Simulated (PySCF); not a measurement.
How the spin-state energies of ReO, started linear depend on the method. Geometries: PBE0-D3(BJ)/def2-SVP with def2 ECPs (PySCF; unrestricted). Single points in def2-TZVP with def2 ECPs with PySCF; singlets are restricted closed-shell determinants, CCSD(T) of open shells rests on UHF. Energies in kcal/mol relative to the quartet. Runs at multiplicity 2 are not shown (unconverged, doubtful or too high), so this orders the listed states alone. The multiplicity alone is fixed; the spatial state is the one that the search reached.

Lowest PBE0-D3(BJ)/def2-SVP with def2 ECPs geometry:

```xyz
2

Re    -0.0115     0.0204    -0.8686
O      0.0117    -0.0206     0.8695
```
Charge 0, spin multiplicity 6.

| method | sextet | octet | lowest |
|---|---|---|---|
| PBE0-D3(BJ) | -4.2 | 61.0 | sextet |
| B3LYP | 4.2 | 73.7 | quartet |
| PBE | 1.4 | 79.9 | quartet |
| r2SCAN | -7.5 | 59.6 | sextet |
| TPSSh | -2.0 | 66.3 | sextet |

The methods disagree on the lowest state.
